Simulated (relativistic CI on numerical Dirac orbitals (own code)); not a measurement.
Radial Dirac CI calculation of Fe3+.

Command:

```sh
python run_levels.py task.json out
```

Input:

```
atom Fe  Z=26  charge=3  electrons=23
nucleus A=56  rms_radius_fm=3.7377
hamiltonian dirac-coulomb  breit=on  qed=on  c_scale=1
orbitals kli  potential=per-configuration
slater_scale 1
correlation none
mixing on
grid step=0.008 r_max=37.3
scf mixing=0.2 start=green max_iterations=30 tolerance=2e-08 node_fill=0.05
configurations
  [Ar] 3d5
  [Ar] 3d4 4s
  [Ar] 3d4 4p
  [Ar] 3d3 4s2
  [Ne] 3s 3p6 3d6
end
```

Output:

```
SCF 1: [Ar] 3d5
 iter      energy (Ha)   residual   last orbital (Ha)
    1     -1260.090614   1.88e+00     -4.23946
    2     -1264.956305   1.32e+00     -3.36397
    3     -1269.232663   1.46e-01     -1.83387
    4     -1269.370953   9.97e-02     -1.94848
    5     -1269.409477   4.75e-02     -2.00819
    6     -1269.416774   1.68e-02     -1.97226
    7     -1269.416982   5.17e-04     -1.94698
    8     -1269.416986   4.85e-04     -1.94687
    9     -1269.417019   2.70e-05     -1.94728
   10     -1269.417018   1.34e-05     -1.94727
   11     -1269.417017   3.09e-07     -1.94725
   12     -1269.417017   2.47e-08     -1.94725
   13     -1269.417017   1.37e-08     -1.94725
SCF 2: [Ar] 3d4 4s
 iter      energy (Ha)   residual   last orbital (Ha)
    1     -1261.375247   1.79e+00     -1.97022
    2     -1265.237332   1.27e+00     -1.77471
    3     -1268.809164   1.31e-01     -1.41225
    4     -1268.882909   9.98e-02     -1.42788
    5     -1268.919889   3.92e-02     -1.39614
    6     -1268.921912   1.95e-02     -1.39173
    7     -1268.921937   6.18e-04     -1.38265
    8     -1268.921990   2.56e-04     -1.38255
    9     -1268.921989   1.02e-04     -1.38234
   10     -1268.921988   6.70e-05     -1.38232
   11     -1268.921986   1.06e-06     -1.38229
   12     -1268.921986   1.96e-07     -1.38229
   13     -1268.921986   1.68e-09     -1.38229
SCF 3: [Ar] 3d4 4p
 iter      energy (Ha)   residual   last orbital (Ha)
    1     -1261.113010   1.79e+00     -1.60640
    2     -1264.980413   1.26e+00     -1.43347
    3     -1268.543390   1.32e-01     -1.13416
    4     -1268.611166   1.04e-01     -1.14557
    5     -1268.648659   3.29e-02     -1.11622
    6     -1268.649834   1.60e-02     -1.11314
    7     -1268.649779   7.16e-04     -1.10652
    8     -1268.649857   9.32e-04     -1.10662
    9     -1268.649829   1.04e-04     -1.10629
   10     -1268.649828   5.07e-05     -1.10627
   11     -1268.649826   2.03e-06     -1.10625
   12     -1268.649826   1.38e-07     -1.10625
   13     -1268.649826   2.06e-09     -1.10625
SCF 4: [Ar] 3d3 4s2
 iter      energy (Ha)   residual   last orbital (Ha)
    1     -1262.141897   1.64e+00     -1.97022
    2     -1265.163922   1.17e+00     -1.79808
    3     -1268.136400   1.01e-01     -1.46655
    4     -1268.161805   9.15e-02     -1.47675
    5     -1268.191565   2.22e-02     -1.46182
    6     -1268.192032   1.03e-02     -1.45797
    7     -1268.192012   4.06e-04     -1.45291
    8     -1268.192039   2.85e-04     -1.45301
    9     -1268.192032   3.31e-05     -1.45296
   10     -1268.192032   2.16e-06     -1.45295
   11     -1268.192032   5.03e-07     -1.45295
   12     -1268.192032   6.33e-09     -1.45295
SCF 5: [Ne] 3s 3p6 3d6
 iter      energy (Ha)   residual   last orbital (Ha)
    1     -1256.042730   1.90e+00     -4.23946
    2     -1261.240994   1.32e+00     -3.35317
    3     -1265.582367   1.55e-01     -1.85532
    4     -1265.745608   1.04e-01     -1.96856
    5     -1265.796869   5.44e-02     -2.04925
    6     -1265.806404   2.02e-02     -2.01055
    7     -1265.806756   5.83e-04     -1.98176
    8     -1265.806763   4.99e-04     -1.98162
    9     -1265.806802   3.54e-05     -1.98204
   10     -1265.806801   1.31e-05     -1.98201
   11     -1265.806800   2.55e-07     -1.98199
   12     -1265.806800   7.58e-08     -1.98199
   13     -1265.806800   1.92e-08     -1.98199
orbital energies (Ha): 2s -31.8963  2p1/2 -27.7476  2p3/2 -27.2894  3p1/2 -3.9733  3p3/2 -3.9162  3s -5.1952  3d3/2 -1.9538  3d5/2 -1.9472
configuration averages (Ha): Dirac-Coulomb, Breit, QED
  3s2 3d5                      -1269.417017    0.467444    0.312793
  3s2 3d4 4s                   -1268.921986    0.468186    0.313189
  3s2 3d4 4p                   -1268.649826    0.468159    0.312903
  3s2 3d3 4s2                  -1268.192032    0.469011    0.313650
  3s 3d6                       -1265.806800    0.465182    0.310778
levels: no., configuration, term, J, E (cm-1), weight
   1 3s2 3d5                6S   5/2              0.0  1.00
   2 3s2 3d5                4G   11/2         36268.3  1.00
   3 3s2 3d5                4G   9/2          36312.3  1.00
   4 3s2 3d5                4G   7/2          36328.7  1.00
   5 3s2 3d5                4G   5/2          36329.5  1.00
   6 3s2 3d5                4P   5/2          41344.7  0.94
   7 3s2 3d5                4P   3/2          41421.4  0.96
   8 3s2 3d5                4P   1/2          41502.3  0.98
   9 3s2 3d5                4D   7/2          44396.0  1.00
  10 3s2 3d5                4D   1/2          44508.2  0.98
  11 3s2 3d5                4D   3/2          44561.8  0.96
  12 3s2 3d5                4D   5/2          44565.2  0.95
  13 3s2 3d5                2I   13/2         52320.4  1.00
  14 3s2 3d5                2I   11/2         52329.6  1.00
lowest total energy -1268.920656 Ha
end: converged
```

Against the reference input this run has: grid step 0.008, SCF mixing 0.2, iteration limit 30. The reference run ends at -1268.920619 Ha with Breit and QED terms.

With so few configurations and no correlation, terms lie too far apart (by 10 to 50 % or more near neutrality), their order can be wrong, and levels of other configurations are missing.
